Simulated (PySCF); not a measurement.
## State search for SiAt

Unrestricted PBE0; Si def2-SVPD, At def2-SVPD with ECP60; scalar-relativistic core potentials (PySCF 2.14). Outer shells of the fragments: Si 3s2 3p2; At 5d10 6s2 6p5.

Followed along the bond (rough minima from three points):

| 2Ms+1 | unpaired | ⟨S²⟩ at the start | R at minimum (Å) | Te (eV) |
| --- | --- | --- | --- | --- |
| 2 | π ↑ | 0.76 | 2.57 | 0.00 |
| 4 | σ ↑, π ↑↑ | 3.75 | 2.60 | 2.33 |

Solutions found at the starting distance of 2.540 Å, counted from the lowest of them; the search is not exhaustive and high or unbound solutions are not listed, so other states can lie among these:

```tsv
2Ms+1	unpaired	term	E (eV)	⟨S²⟩	⟨Lz²⟩	μ (D)
2	π ↑	²Π	0.00	0.76	1.01	-0.33
4	σ ↑, π ↑↑	⁴Σ⁻	2.34	3.75	0.00	0.48
2	σ ↑	²Σ⁺	2.50	0.76	0.00	-1.34
2	σ ↑, π ↑↓	mixed	3.08	1.77	2.02	0.94
4	π ↑↑↑	⁴Π	3.15	3.76	1.00	3.69
2	σ ↓, π ↑↑	mixed	3.15	1.78	0.00	1.16
```

A term symbol is given only where ⟨S²⟩ and ⟨Lz²⟩ are close to those of a pure state; real π, δ and φ orbitals otherwise mix terms. A positive dipole means Si(−)At(+).

These are scalar-relativistic numbers at best; spin–orbit coupling would shift them, the dissociation energy most. Counting both spins, an empty level lies below a filled one in some of these solutions, because spin and occupation are held.

Cost: the PySCF run behind this (2 atoms in its input) took 5.4 s (wall time) on one thread of AMD EPYC 9R45 (Zen 5). The host was shared, so the time is rough.
